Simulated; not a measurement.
Input for In(Cl)2(OH)(OH2) (Cl2H3InO2), SMILES O.[OH][In]([Cl])[Cl] (of its parts, which are bonded in the computed structure), neutral, multiplicity 1, PBE/def2-SVPD. The structure is a stationary point at PBE0-D3(BJ)/def2-SVP. The def2 effective core potentials stand for the cores of In; spin–orbit coupling is left out. One conformer was computed; it need not be the lowest.

Input:
```yaml
crystal:
  periodic: [false, false, false]
  atoms:
    - {symbol: In, position_ang: [-0.03582037, -0.01900540, -0.14827238]}
    - {symbol: Cl, position_ang: [1.56416208, 1.61825518, 0.33131956]}
    - {symbol: Cl, position_ang: [0.43057230, -2.27953791, 0.20150355]}
    - {symbol: O, position_ang: [-1.56075516, 0.50368957, -1.37397627]}
    - {symbol: H, position_ang: [-1.78633881, -0.12182971, -2.07057562]}
    - {symbol: O, position_ang: [-1.75282807, 0.72623310, 1.17359608]}
    - {symbol: H, position_ang: [-2.23919685, 0.85238574, 0.32276503]}
    - {symbol: H, position_ang: [-1.62108488, 1.60313340, 1.55820616]}
basis:
  gaussian:
    orbitals: def2-SVPD
hamiltonian:
  xc: {name: PBE}
```

Log of the run:

```
WARN dft: RAYON_NUM_THREADS=1 ignored (pool sized by the plan → 1); use --threads N
Functional definition: PBE
integrals: 0.11 GiB planned
1467 factors; their error is unknown
mean field: 0.63 GiB planned
mean field evaluation 1: about -34328.2574 eV, gradient 8.4e1 eV
mean field evaluation 2: about -34211.6642 eV, gradient 2.1e2 eV
mean field evaluation 4: about -34340.4496 eV, gradient 1.9e1 eV
mean field evaluation 8: about -34341.1720 eV, gradient 2.3e-1 eV
mean field evaluation 16: about -34341.1291 eV, gradient 2.6e-4 eV
mean field -34341.12907211 eV, -1262.0132161466 hartree, gradient 2.1e-5 eV, S^2 0.000000; 0 other end points of the search recorded, 0 dependent functions left out
reference -34341.12912666 eV, -1262.0132181515 hartree; 37, 37 occupied and 119, 119 virtual orbitals, 1467 factors
Total energy: -34341.12912666 eV, -1262.0132181515 hartree
```

Self-consistency was reached.
